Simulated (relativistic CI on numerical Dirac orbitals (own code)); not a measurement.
**Electric-dipole lines of Ts XCIX**

These numbers are calculated, not measured: Dirac-Coulomb-Breit CI, separate exchange-only KLI orbitals for each configuration, a model potential for QED, unscaled Slater integrals (own radial code, finite nucleus).

Configuration list (outside the closed core [Ne]): 3s2.3p6.3d, 3s2.3p5.3d2, 3s.3p6.3d2, 3s2.3p6.4s, 3s2.3p6.4p, 3s2.3p6.4d, 3s2.3p5.3d.4s, 3s2.3p6.4f, 3s2.3p5.3d.4p, 3s2.3p5.3d.4d, 3s2.3p6.5s, 3s2.3p5.3d.4f, 3s2.3p6.5p, 3s.3p6.3d.4s, 3s2.3p6.5d, 3s2.3p6.5f, 3s2.3p6.5g, 3s.3p6.3d.4p, 3s.3p6.4s2, 3s2.3p5.3d.5s, 3s2.3p6.6s, 3p6.3d3, 3p5.3d4, 3p5.3d3.4s, 3p6.3d2.4s, 3p5.3d2.4s2. Double excitations out of closed p, d and f shells are left out; levels of such configurations are missing from the list, as are those of other unlisted configurations, and high levels can miss mixing partners. These lack a partner that the ground configuration has and come out too high: 3s2.3p5.3d.4p, 3s2.3p5.3d.4d, 3s2.3p5.3d.4f, 3s2.3p5.3d.5s.

| λ vac (Å) | Lower | Upper | A (s⁻¹) | gf | Branching (%) |
| --- | --- | --- | --- | --- | --- |
| 1.5175 | 3s2.3p6.3d 2D_5/2 [7] | 3s2.3p5.3d.4d 2F°_7/2 [209] | 1.02e+15 | 2.83e+00 | 99.7 |
| 1.5177 | 3s2.3p6.3d 2D_3/2 [1] | 3s2.3p5.3d.4d 2D°_3/2 [133] | 9.24e+14 | 1.28e+00 | 99.6 |
| 1.5177 | 3s2.3p6.3d 2D_3/2 [1] | 3s2.3p5.3d.4d 2F°_5/2 [132] | 1.16e+15 | 2.40e+00 | 99.7 |
| 1.5745 | 3s2.3p6.3d 2D_3/2 [1] | 3s2.3p6.4f 2F°_5/2 [112] | 1.58e+15 | 3.52e+00 | 94.1 |
| 1.5748 | 3s2.3p5.3d2 4D°_3/2 [2] | 3s2.3p5.3d.4f 4G_5/2 [157] | 9.12e+14 | 2.03e+00 | 53.0 |
| 1.5753 | 3s2.3p5.3d2 4F°_5/2 [5] | 3s2.3p5.3d.4f 4G_7/2 [161] | 2.00e+15 | 5.94e+00 | 77.8 |
| 1.5753 | 3s2.3p5.3d2 4G°_9/2 [9] | 3s2.3p5.3d.4f 4G_9/2 [225] | 7.20e+14 | 2.68e+00 | 42.6 |
| 1.5760 | 3s2.3p5.3d2 2G°_7/2 [4] | 3s2.3p5.3d.4f 2H_9/2 [160] | 2.46e+15 | 9.18e+00 | 96.2 |
| 1.5761 | 3s2.3p5.3d2 4G°_9/2 [9] | 3s2.3p5.3d.4f 2H_11/2 [222] | 1.18e+15 | 5.28e+00 | 70.0 |
| 1.5765 | 3s2.3p5.3d2 4D°_1/2 [3] | 3s2.3p5.3d.4f 4F_3/2 [159] | 2.03e+15 | 3.03e+00 | 83.3 |
| 1.5773 | 3s2.3p5.3d2 2G°_7/2 [14] | 3s2.3p5.3d.4f 2H_9/2 [229] | 1.20e+15 | 4.47e+00 | 71.3 |
| 1.5774 | 3s2.3p5.3d2 4D°_3/2 [2] | 3s2.3p5.3d.4f 2D_5/2 [150] | 6.64e+14 | 1.48e+00 | 57.6 |
| 1.5776 | 3s2.3p5.3d2 2F°_5/2 [21] | 3s2.3p5.3d.4f 2G_7/2 [241] | 1.63e+15 | 4.85e+00 | 94.5 |
| 1.5779 | 3s2.3p5.3d2 2G°_7/2 [16] | 3s2.3p5.3d.4f 4G_9/2 [233] | 1.24e+15 | 4.62e+00 | 73.9 |
| 1.5781 | 3s2.3p5.3d2 2G°_9/2 [18] | 3s2.3p5.3d.4f 2H_11/2 [234] | 1.63e+15 | 7.31e+00 | 97.7 |
| 1.5781 | 3s2.3p5.3d2 2G°_7/2 [4] | 3s2.3p5.3d.4f 2F_7/2 [154] | 6.03e+14 | 1.80e+00 | 66.7 |
| 1.5782 | 3s2.3p5.3d2 2H°_11/2 [11] | 3s2.3p5.3d.4f 2I_13/2 [226] | 1.68e+15 | 8.77e+00 | 99.8 |
| 1.5818 | 3s2.3p5.3d2 2P°_3/2 [6] | 3s2.3p5.3d.4f 2P_3/2 [165] | 1.61e+15 | 2.41e+00 | 90.0 |
| 1.5823 | 3s2.3p5.3d2 2P°_3/2 [6] | 3s2.3p5.3d.4f 2D_5/2 [164] | 1.47e+15 | 3.30e+00 | 76.5 |
| 1.6859 | 3s2.3p5.3d2 4G°_11/2 [23] | 3s2.3p5.3d.4f 4H_13/2 [251] | 1.56e+15 | 9.28e+00 | 99.7 |
| 1.6869 | 3s2.3p5.3d2 2F°_7/2 [28] | 3s2.3p5.3d.4f 2G_9/2 [261] | 1.17e+15 | 4.99e+00 | 85.1 |
| 1.6875 | 3s2.3p5.3d2 4F°_9/2 [25] | 3s2.3p5.3d.4f 4G_11/2 [253] | 2.53e+15 | 1.30e+01 | 97.2 |
| 1.6889 | 3s2.3p5.3d2 4G°_11/2 [23] | 3s2.3p5.3d.4f 4H_13/2 [244] | 1.12e+15 | 6.68e+00 | 99.5 |
| 1.6893 | 3s2.3p6.3d 2D_5/2 [7] | 3s2.3p6.4f 2F°_7/2 [124] | 1.56e+15 | 5.33e+00 | 100.0 |
| 1.6905 | 3s2.3p5.3d2 2D°_5/2 [24] | 3s2.3p5.3d.4f 2F_7/2 [249] | 1.56e+15 | 5.35e+00 | 88.0 |
| 1.6913 | 3s2.3p5.3d2 4G°_9/2 [9] | 3s2.3p5.3d.4f 2H_11/2 [171] | 1.33e+15 | 6.82e+00 | 89.6 |
| 1.6925 | 3s2.3p5.3d2 4F°_7/2 [10] | 3s2.3p5.3d.4f 4F_9/2 [172] | 1.19e+15 | 5.12e+00 | 80.2 |
| 1.6930 | 3s2.3p5.3d2 4D°_3/2 [12] | 3s2.3p5.3d.4f 2F_5/2 [175] | 1.11e+15 | 2.86e+00 | 73.7 |
| 1.6931 | 3s2.3p5.3d2 4D°_5/2 [8] | 3s2.3p5.3d.4f 4D_7/2 [170] | 1.40e+15 | 4.80e+00 | 93.8 |
| 1.6931 | 3s2.3p5.3d2 2F°_7/2 [26] | 3s2.3p5.3d.4f 2G_9/2 [248] | 1.63e+15 | 7.00e+00 | 91.4 |
| 1.6933 | 3s2.3p5.3d2 2D°_5/2 [30] | 3s2.3p5.3d.4f 2F_7/2 [262] | 2.09e+15 | 7.18e+00 | 97.6 |
| 1.6936 | 3s2.3p5.3d2 2G°_7/2 [14] | 3s2.3p5.3d.4f 2G_9/2 [176] | 7.83e+14 | 3.37e+00 | 52.9 |
| 1.6937 | 3s2.3p5.3d2 4P°_5/2 [13] | 3s2.3p5.3d.4f 4D_7/2 [174] | 1.07e+15 | 3.69e+00 | 71.3 |
| 1.6937 | 3s2.3p5.3d2 2H°_11/2 [11] | 3s2.3p5.3d.4f 2I_13/2 [173] | 1.39e+15 | 8.40e+00 | 100.0 |
| 1.6954 | 3s2.3p5.3d2 2F°_7/2 [28] | 3s2.3p5.3d.4f 2G_9/2 [257] | 1.18e+15 | 5.11e+00 | 74.1 |
| 1.6957 | 3s2.3p5.3d2 2G°_7/2 [16] | 3s2.3p5.3d.4f 2H_9/2 [179] | 1.21e+15 | 5.22e+00 | 85.2 |
| 1.6962 | 3s2.3p5.3d2 2G°_9/2 [18] | 3s2.3p5.3d.4f 2H_11/2 [181] | 1.30e+15 | 6.73e+00 | 93.2 |
| 2.8593 | 3s2.3p6.3d 2D_3/2 [1] | 3s2.3p5.3d2 2D°_3/2 [34] | 4.54e+14 | 2.23e+00 | 99.9 |
| 2.8710 | 3s2.3p6.3d 2D_5/2 [7] | 3s2.3p5.3d2 2F°_7/2 [44] | 2.82e+14 | 2.79e+00 | 99.8 |
| 2.8759 | 3s2.3p6.3d 2D_5/2 [7] | 3s2.3p5.3d2 2D°_5/2 [43] | 2.92e+14 | 2.17e+00 | 99.8 |
| 2.9378 | 3s2.3p5.3d2 2H°_11/2 [11] | 3s.3p6.3d2 2G_9/2 [49] | 3.05e+14 | 3.94e+00 | 61.1 |
| 2.9421 | 3s2.3p5.3d2 2G°_7/2 [4] | 3s.3p6.3d2 2F_5/2 [36] | 3.35e+14 | 2.61e+00 | 67.1 |
| 2.9438 | 3s2.3p5.3d2 4G°_11/2 [23] | 3s.3p6.3d2 4F_9/2 [61] | 3.02e+14 | 3.92e+00 | 61.0 |
| 2.9457 | 3s2.3p5.3d2 4G°_9/2 [9] | 3s.3p6.3d2 4F_7/2 [46] | 2.97e+14 | 3.09e+00 | 60.1 |
| 10.355 | 3s2.3p6.3d 2D_3/2 [1] | 3s2.3p5.3d2 2F°_5/2 [21] | 1.28e+13 | 1.23e+00 | 99.7 |

Terms are leading LS components. Brackets give the number of a level in order of energy, since labels repeat. The list gives strong lines, with weight on those to low levels, without lines whose two gauges differ by over a factor of 2.5, among the lowest 400 of 905 levels, so that lines to higher ones, which can be the strongest, are missing. Levels whose partners in the same complex of configurations lie outside the list can be far off, and so can their lines. Rates are taken at the computed energies, electric ones in the length gauge.

At this charge energies of transitions that change n are usually good to better than 1 %, and those within a shell (Δn = 0) to a few per cent.

LS names give the leading component of a level, which can be under half, so a name can repeat, a term be missing and a line seem to break the LS rules.

Timing: the calculation behind this took 2.1 s on one thread of Arm Neoverse V1. The host was shared, so the time is rough.
